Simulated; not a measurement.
`[CH3][Y]([F])[Cl]` + H–F → `[F][Y]([F])[Cl]` + CH₄ at 298.15 K and 1 bar (ligand exchange at a Y–C bond).

Isolated molecules relaxed with PBE0-D4/def2-TZVP; ΔE leaves out vibrations. CCSD(T)/CBS is the MP2 limit (def2-TZVPP, def2-QZVPP) plus CCSD(T) − MP2 in def2-TZVPP, frozen cores. This one scheme is used for every species. def2 core potentials past Kr. For Y outer-core shells are correlated without core-valence functions, which leaves a few kJ/mol of doubt a bond.

```csv
species,CCSD(T)/CBS energy (Eh),H − E (kJ/mol),S (J/(mol·K))
`[CH3][Y]([F])[Cl]`,-637.84701,115.7,395.2
H–F,-100.39570,33.5,173.6
`[F][Y]([F])[Cl]`,-697.87737,28.6,338.1
CH₄,-40.46206,127.4,186.2
```

H − E and S are ideal-gas, rigid-rotor, harmonic terms from PBE0-D4/def2-TZVP, for one conformer and one mirror image of each species. 1 Eh = 2625.50 kJ/mol, R = 8.31446 J/(mol·K).

Question: By hand: ΔE, ΔH, ΔS and ΔG.

Answer: ΔE = (-697.87737) + (-40.46206) − (-637.84701) − (-100.39570) = -0.09672 Eh = -253.9 kJ/mol. Δ(H − E) = 28.6 + 127.4 − 115.7 − 33.5 = 6.8, so ΔH = -247.1 kJ/mol. ΔS = 338.1 + 186.2 − 395.2 − 173.6 = -44.5 J/(mol·K). ΔG = -247.1 − 298.15 × (-44.5)/1000 = -233.8 kJ/mol.

Question: By hand: the equilibrium constant, and the temperature at which ΔG would vanish if ΔH and ΔS stayed fixed.

Answer: log₁₀ K = −ΔG/(RT ln 10) = 41.0. ΔG = 0 at ΔH/ΔS = 5553 K, far beyond where these terms or the molecules hold.

ΔH outweighs TΔS. A doubt of 5 kJ/mol in ΔE shifts log₁₀ K by 0.9 here. Other conformers and mirror images would add mixing entropy, several J/(mol·K) or more a flexible species. Modes under 60 cm⁻¹, often nearly free rotors, make the harmonic entropy too high. These are equilibria of isolated gas molecules and say nothing of rates. Largest T1 diagnostic: 0.014 (customary marks: 0.02 for closed shells, 0.045 for open ones).

Wall times of runs on species here (2 to 7 atoms): PBE0-D4/def2-TZVPP single point (4 runs), 0.15 to 5.5 s each on 2 to 4 threads; CCSD(T)/def2-QZVPP single point (2 runs), 0.75 to 4.8 s each on 2 threads; PBE0-D4/def2-TZVP relaxation (4 runs), 0.76 to 49 s each on 2 to 4 threads; PBE0-D4/def2-TZVP vibrational analysis (4 runs), 1.2 to 95 s each on 2 to 4 threads. They ran on AMD EPYC 7R13 or Arm Neoverse V1 (where recorded). Some hosts were shared, and the program was a development build.
